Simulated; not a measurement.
Values are calculated unless marked as measured or tabulated.
The plutonium ion Pu67+, configuration [Ar] 3d9. Level of theory: scalar-relativistic Kohn-Sham, LDA (Slater exchange, Perdew-Wang correlation), spin-polarised, spherical densities, point nucleus; open shells are filled with parallel spins first (spin-orbit coupling, left out, can overturn this in heavy ions) (a radial shooting solver on a logarithmic mesh with Libxc functionals).

Normalised radial functions P(r) = r R(r), r in bohr:

```
   r/bohr * 3s up, o 3s down, + 3d up (the largest magnitude, 3.04, reaches the edge; | marks zero, & curves that meet)
0.0007354                             +    &
0.0009127                             +    &
 0.001133                             +     &
 0.001406                             +      &
 0.001745                             +       &
 0.002165                             +       &
 0.002688                             +        &
 0.003336                             +         &
  0.00414                             +         &
 0.005138                             +         &
 0.006377                             +         &
 0.007914                             +        &
 0.009744                             +      &
  0.01209                             |+  &
  0.01501                             &+
  0.01863                        &    | +
  0.02312                   &         |  +
  0.02869               &             |    +
  0.03561             &               |       +
   0.0442               &             |          +
  0.05485                     &       |              +
  0.06808                             | &                 +
  0.08449                             |             &         +
   0.1049                             |                      &  +
   0.1291                             |                        + &
   0.1602                             |                   +   &
   0.1989                             |             + &
   0.2468                             |       &
   0.3063                             |  &
   0.3802                             |&
   0.4718                             &
```

3s up: eigenvalue -10036.9 eV, 2 radial nodes at r = 0.0151, 0.0656 bohr, <r> = 0.140 bohr, 90 % of the charge inside 0.205 bohr. 3s down: eigenvalue -10030.4 eV, 2 radial nodes at r = 0.0151, 0.0656 bohr, <r> = 0.140 bohr, 90 % of the charge inside 0.205 bohr. 3d up: eigenvalue -8013.7 eV, 0 radial nodes, <r> = 0.129 bohr, 90 % of the charge inside 0.198 bohr.

The calculation behind this took 0.16 s of wall time on one thread (processor not recorded).
